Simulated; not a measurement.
`[SiH3]C1[SiH2]N[SiH2]1` and `C1[SiH2]N[SiH2]1` differ in one atom or group.

PBE0-D4/def2-TZVP geometries, multiplicity 1.

| property | `[SiH3]C1[SiH2]N[SiH2]1` |
| --- | --- |
| HOMO–LUMO gap (ωB97M-V/def2-TZVPP) / eV | 10.97 |
| LUMO energy (PBE/def2-TZVPP) / eV | -1.27 |
| LUMO energy (ωB97M-V/def2-TZVPP) / eV | 1.16 |
| HOMO energy (PBE/def2-TZVPP) / eV | -6.23 |
| HOMO energy (ωB97M-V/def2-TZVPP) / eV | -9.82 |
| HOMO energy (PBE0/def2-TZVPP) / eV | -7.54 |

Task: Give the same properties after the change, and the shifts. (An estimate is asked.)

Result: Computed: 
```
                               property  `C1[SiH2]N[SiH2]1`  shift
HOMO–LUMO gap (ωB97M-V/def2-TZVPP) / eV               11.00   0.03
      LUMO energy (PBE/def2-TZVPP) / eV               -1.05   0.22
  LUMO energy (ωB97M-V/def2-TZVPP) / eV                1.36   0.20
      HOMO energy (PBE/def2-TZVPP) / eV               -6.06   0.17
  HOMO energy (ωB97M-V/def2-TZVPP) / eV               -9.65   0.17
     HOMO energy (PBE0/def2-TZVPP) / eV               -7.37   0.17
```

With PBE0 the HOMO rises by 0.17 eV and the LUMO rises by 0.22 eV, so the gap widens by about 0.05 eV. PBE moves the HOMO by 0.17 eV and ωB97M-V by 0.17 eV.

Positive LUMOs are unbound, so they and the gaps depend on the basis.

Wall times of runs on species here (11 to 14 atoms): PBE0-D4/def2-TZVPP single point (2 runs), 5.5 to 6 s each on 2 to 4 threads; B97M-V/def2-TZVPP single point, 17 s on 2 threads; PBE0-D4/def2-TZVP relaxation (2 runs), 37 to 46 s each on 2 to 4 threads; PBE0-D4/def2-TZVP vibrational analysis, 3.6 min on 2 threads. They ran on Arm Neoverse V1 or Arm Neoverse V2. The hosts were shared, and the program was a development build.
